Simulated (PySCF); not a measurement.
Numbering as in the mapped SMILES `[CH2:1]=[CH:2][C@:3]1([OH:4])[CH2:5][Si@@H:6]([OH:7])[CH2:8]1` (H(Xn): hydrogen on atom n). Ha(C1) is cis to C3; Ha(C5), Ha(C8) are cis to O7 on the ring; Hb(C1) is trans to C3; Hb(C5), Hb(C8) are trans to O7 on the ring.

Single conformer, no relativistic terms, one averaged value for each set of equivalent atoms, in vacuum. Coordinates at the GFN2-xTB level; NMR shieldings at PBE0/pcSseg-1/GIAO; PySCF.

Scale: 13C (σref 186.93) and 1H (σref 31.72) and 29Si (σref 349.16) vs TMS; H2O for 17O (σref 336.08) (reference shieldings calculated alike).

| atoms | nucleus | count | δ (ppm) |
| --- | --- | --- | --- |
| H(O7) | 1H | 1 | 2.02 |
| C1 | 13C | 1 | 112.7 |
| H(Si6) | 1H | 1 | 5.28 |
| H(C2) | 1H | 1 | 6.34 |
| C5/C8 | 13C | 2 | 40.9 |
| Ha(C5)/Ha(C8) | 1H | 2 | ? |
| Si6 | 29Si | 1 | ? |
| O4 | 17O | 1 | ? |
| O7 | 17O | 1 | 39.3 |
| C3 | 13C | 1 | 76.8 |
| Ha(C1) | 1H | 1 | ? |
| Hb(C5)/Hb(C8) | 1H | 2 | ? |
| C2 | 13C | 1 | 157.4 |
| Hb(C1) | 1H | 1 | 5.20 |
| H(O4) | 1H | 1 | 0.68 |

Fill in the missing shifts.

## Answers


- Ha(C1): 5.37 ppm, hydrogen on a terminal =CH2 carbon; a vinylic proton, deshielded by the sp2 carbon and the C=C anisotropy
- Hb(C5)/Hb(C8): 1.71 ppm, hydrogen on an sp3 CH2 bonded to Si
- Ha(C5)/Ha(C8): 1.48 ppm, hydrogen on an sp3 CH2 bonded to Si
- O4: 83.6 ppm, alcohol oxygen
- Si6: -4.1 ppm, silicon bonded to 2 C, O, H, in a 4-membered ring

Exchangeable OH/NH protons stand at their gas-phase positions; hydrogen bonding in a real sample shifts them, mostly to higher δ. Shifts are as computed. Against solution values, carbons near 30 ppm lie about +3 ppm off and those near 130 ppm about +5 ppm. Of 1211 compounds with measured shifts, 218 miss one by over three times the rms of a fit or turn the order of signals round; such compounds aren't used in these exercises. Experimental scales use liquid or dissolved standards, which lie at an offset from isolated H2O (liquid H2O: subtract about 36 ppm).

The PBE0/pcSseg-1 NMR shielding run behind this (18 atoms in its input) took 2 min of wall time on one thread of Intel Xeon at 2.5 GHz, with a peak memory of 0.86 GiB. The host was shared, so the time is rough.
